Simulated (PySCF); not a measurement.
Order these species by their calculated properties.

Each SMILES stands for a single optimised conformer of the isolated species, non-relativistic unless stated. Electronic properties by PySCF.

The conformers computed, where there is a choice (atom-mapped SMILES and torsion angles):
- `[CH3:1][CH2:2][NH:3][CH3:4]`: C1–C2–N3–C4 178°
- `[SiH3:1][S:2][C@:3]12[CH2:4][C@H:5]([CH2:6]1)[CH2:7]2`: Si1–S2–C3–C4 180°
- `[CH3:1][CH2:2][C:3]#[C:4][SiH2:5][S:6][CH3:7]`: C4–Si5–S6–C7 58°
- `[NH2:1][C:2](=[O:3])[C@H:4]1[CH2:5][S:6]1`: N1–C2–C4–C5 -56°, H–N1–C2–O3 170°, H–N1–C2–O3 6°
- `[CH3:1][SiH2:2][c:3]1[cH:4][cH:5][c:6]([C:7]#[N:8])[o:9]1`: C1–Si2–C3–C4 -128°
- `[CH3:1][SiH2:2][S:3][C@:4]12[CH2:5][C@H:6]1[CH2:7]2`: C1–Si2–S3–C4 -65°, Si2–S3–C4–C5 -94°
- `[O:1]=[S:2](=[O:3])([Cl:4])[c:5]1[cH:6][c:7]([F:8])[cH:9][s:10]1`: O1–S2–C5–C6 159°
- `[CH3:1]/[CH:2]=[CH:3]/[CH:4]=[CH:5]\[S:6][SiH3:7]`: C2–C3–C4–C5 180°, C4–C5–S6–Si7 180°
- `[F:1][SiH2:2][CH2:3][CH2:4][SiH3:5]`: F1–Si2–C3–C4 180°, Si2–C3–C4–Si5 -179°
- `[CH3:1][CH2:2][CH2:3][NH2:4]`: C1–C2–C3–N4 -175°, H–N4–C3–C2 -62°, H–N4–C3–C2 179°

(1) Rank by lowest triplet excitation (Tamm–Dancoff), lowest first (TDA CAM-B3LYP/def2-SVPD at GFN2-xTB geometries).
A. `NC(=O)[C@H]1CS1` (C3H5NOS)
B. `C12CC(S[SiH3])(C2)C1` (C5H10SSi)
C. `CCC#C[SiH2]SC` (C5H10SSi)
D. `O=S(=O)(c1cc(F)cs1)Cl` (C4H2ClFO2S2)
E. `CCNC` (C3H9N)
F. `C[SiH2]S[C@]12C[C@H]1C2` (C5H10SSi)
G. `C[SiH2]c1ccc(C#N)o1` (C6H7NOSi)

(2) Rank by HOMO–LUMO gap, lowest first (CAM-B3LYP/def2-SVPD at GFN2-xTB geometries).
A. `N#C[SiH3]` (CH3NSi)
B. `CCNC` (C3H9N)
C. `[SiH3]CC[SiH2]F` (C2H9FSi2)
D. `C/C=C/C=C\S[SiH3]` (C5H10SSi)
E. `O=S(=O)(Cl)c1cc(F)cs1` (C4H2ClFO2S2)
F. `C1C2(CC1C2)S[SiH3]` (C5H10SSi)
G. `C[SiH2]c1ccc(C#N)o1` (C6H7NOSi)

(3) Rank by HOMO energy, highest first (CAM-B3LYP/def2-SVPD at GFN2-xTB geometries).
A. `F[SiH2]CC[SiH3]` (C2H9FSi2)
B. `C/C=C/C=C\S[SiH3]` (C5H10SSi)
C. `CCCN` (C3H9N)
D. `O=S(=O)(Cl)C1=CC(F)=CS1` (C4H2ClFO2S2)
E. `N#C[SiH3]` (CH3NSi)

(4) By how much do the two ends of that ranking differ?

(5) Rank by static isotropic polarisability, lowest first (CAM-B3LYP/def2-SVPD at GFN2-xTB geometries).
A. `C[SiH2]S[C@]12C[C@H]1C2` (C5H10SSi)
B. `CCNC` (C3H9N)
C. `C[SiH2]c1ccc(C#N)o1` (C6H7NOSi)
D. `F[SiH2]CC[SiH3]` (C2H9FSi2)
E. `C/C=C/C=C\S[SiH3]` (C5H10SSi)
F. `N#C[SiH3]` (CH3NSi)
G. `NC([C@@H]1SC1)=O` (C3H5NOS)
H. `[SiH3]SC12CC(C1)C2` (C5H10SSi)

(6) Give the two extremes of that set as polarisability volumes in Å³.

(7) Rank by smallest rotational constant, lowest first (GFN2-xTB).
A. `C[SiH2]S[C@]12C[C@H]1C2` (C5H10SSi)
B. `CCNC` (C3H9N)
C. `NC(=O)[C@H]1CS1` (C3H5NOS)
D. `C[SiH2]c1ccc(C#N)o1` (C6H7NOSi)
E. `CCCN` (C3H9N)

(8) Give the two extremes of that set in cm⁻¹.

(9) Rank by lowest singlet excitation, highest first (TDDFT CAM-B3LYP/def2-SVPD at GFN2-xTB geometries).
A. `[SiH3]SC12CC(C1)C2` (C5H10SSi)
B. `C/C=C/C=C\S[SiH3]` (C5H10SSi)
C. `CCC#C[SiH2]SC` (C5H10SSi)
D. `N#C[SiH3]` (CH3NSi)
E. `CCCN` (C3H9N)
F. `C[SiH2]c1ccc(C#N)o1` (C6H7NOSi)
G. `CCNC` (C3H9N)

(10) By how much do the two ends of that ranking differ?

## Answers

(1) G (3.31 eV), D (3.50 eV), A (4.48 eV), C (4.94 eV), B (5.41 eV), F (5.54 eV), E (5.80 eV).

(2) D (7.36 eV), E (7.81 eV), G (7.92 eV), F (9.02 eV), B (9.28 eV), C (10.32 eV), A (11.98 eV).

(3) B (-7.07 eV), C (-8.29 eV), D (-9.30 eV), A (-9.49 eV), E (-11.30 eV).

(4) By 4.23 eV, between `C/C=C/C=C\S[SiH3]` and `N#C[SiH3]`.

(5) F (41.7 au), B (48.8 au), G (64.6 au), D (77.7 au), H (100.9 au), A (102.5 au), C (105.4 au), E (122.5 au).

(6) `N#C[SiH3]`: 6.18 Å³; `C/C=C/C=C\S[SiH3]`: 18.15 Å³.

(7) D (0.648 GHz), A (1.036 GHz), C (1.826 GHz), E (3.534 GHz), B (3.710 GHz).

(8) `C[SiH2]c1ccc(C#N)o1`: 0.0216 cm⁻¹; `CCNC` (C3H9N): 0.1238 cm⁻¹.

(9) D (7.22 eV), E (6.31 eV), G (6.03 eV), A (5.74 eV), C (5.47 eV), F (5.25 eV), B (4.90 eV).

(10) By 2.32 eV, between `N#C[SiH3]` and `C/C=C/C=C\S[SiH3]`.

Cost: 11 timed runs behind this (TDDFT CAM-B3LYP/def2-SVPD; inputs of 6 to 17 atoms) took 3.7 s to 2.8 min of wall time each (median 81 s), on one thread of various Arm Neoverse and Intel Xeon processors (where recorded). Some hosts were shared with other jobs.
